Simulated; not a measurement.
Reactions of FH$_{3}$InNS (`[NH2][In]([F])[SH]`).

Calculated with an electronic-structure code (gas phase, PBE0-D4/def2-TZVP geometries, no zero-point term in ΔE). CCSD(T)/CBS is the MP2 limit (def2-TZVPP, def2-QZVPP) plus CCSD(T) − MP2 in def2-TZVPP, frozen cores. Functionals use def2-TZVPP. B3LYP here is the variant with VWN-RPA as its local correlation; programs differ in this. Elements past krypton have def2 core potentials. For Br, Ge, In, K, Se outer-core shells are correlated without core-valence functions, which leaves a few kJ/mol of doubt a bond. Scalar relativity is left out up to krypton. Each species was taken in one conformer, which may not be the lowest.

```
                                                                                           reaction  MP2/CBS(def2) (eV)  B3LYP-D4 (eV)
                     `[NH2][In]([F])[SH]` + `S[SiH2]C[SeH]` → `[F][In]([SH])[SH]` + `N[SiH2]C[SeH]`               -0.76          -0.82
`[NH2][In]([F])[SH]` + `C#[C][Ge]([F])([F])[O]C` → `C[O][In]([NH2])[SH]` + `C#[C][Ge]([F])([F])[F]`                0.24           0.28
         `[NH2][In]([F])[SH]` + `O[SiH]([SiH3])[SeH]` → `[OH][In]([F])[SH]` + `N[SiH]([SiH3])[SeH]`                0.31           0.28
                                `[NH2][In]([F])[SH]` + `C[O][K]` → `C[O][In]([NH2])[F]` + `[SH][K]`                0.15           0.17
                            `[NH2][In]([F])[SH]` + `CCCC(=O)OC` → `C[O][In]([F])[SH]` + `CCCC(N)=O`                0.08           0.03
                         `[NH2][In]([F])[SH]` + `C[SiH](O)Br` → `[NH2][In]([F])[Br]` + `C[SiH](O)S`                0.00          -0.04
```

(1) Give the CCSD(T)/CBS values in the same order. (Estimate.)

Largest T1 diagnostic: 0.016, for `C[O][In]([F])[SH]`.

## Answers

(1) Computed: -0.76, 0.25, 0.31, 0.10, 0.10, -0.02 eV.

Wall times of runs on species here (3 to 17 atoms): PBE0-D4/def2-TZVPP single point (19 runs), 1.1 to 20 s each on 2 to 4 threads, plus one NVIDIA H100 GPU for 3 of the runs; PBE0-D4/def2-TZVP vibrational analysis (13 runs), 9.5 s to 6.7 min each on 2 to 4 threads, plus one NVIDIA H100 GPU for 3 of the runs. They ran on various AMD EPYC, Arm Neoverse and Intel Xeon processors (where recorded). Some hosts and some GPUs were shared with other jobs. The program was a development build.
